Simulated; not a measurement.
Coupled-cluster diagnostics for Cu₃O₂.

Geometry of the doublet (B3LYP-D4/def2-SVP):

```xyz
5

Cu   -1.4400    0.5760   -0.6974
Cu   -0.7695   -0.7309    1.3292
Cu    1.1986    0.0827   -0.3430
O     0.9736   -0.3850    1.3911
O     0.0373    0.4573   -1.6800
```

Correlated methods freeze 29 core orbitals. Another isomer (doublet) lies 0.25 eV lower at PBE0-D4/def2-TZVP; other spin states weren't run for this one.

**Question.** Estimate the CCSD(T) correlation energy, the shares of MP2 and (T), T1 and the reference's ⟨S²⟩ for: charge 0, doublet, own geometry in def2-SVP; and the rough time on 4 threads of AMD EPYC 9R45 on a shared host.

**Answer.** 
```csv
state,basis,correlation (eV),MP2 share (%),(T) share (%),T1,⟨S²⟩ (pure),wall time,remarks
"charge 0, doublet, own geometry",def2-SVP,-34.186,99.5,5.4,0.134,1.72 (0.75),27 s,"flagged by the program, large T1, spin-contaminated"
```
Customary marks for T1 are 0.02 (closed shells), 0.045 (open shells) and about 0.05 (3d metals). T1 exceeds 0.02 in 1 of 1 rows and 0.045 in 1; the higher it lies, the less the single-reference result can be trusted.
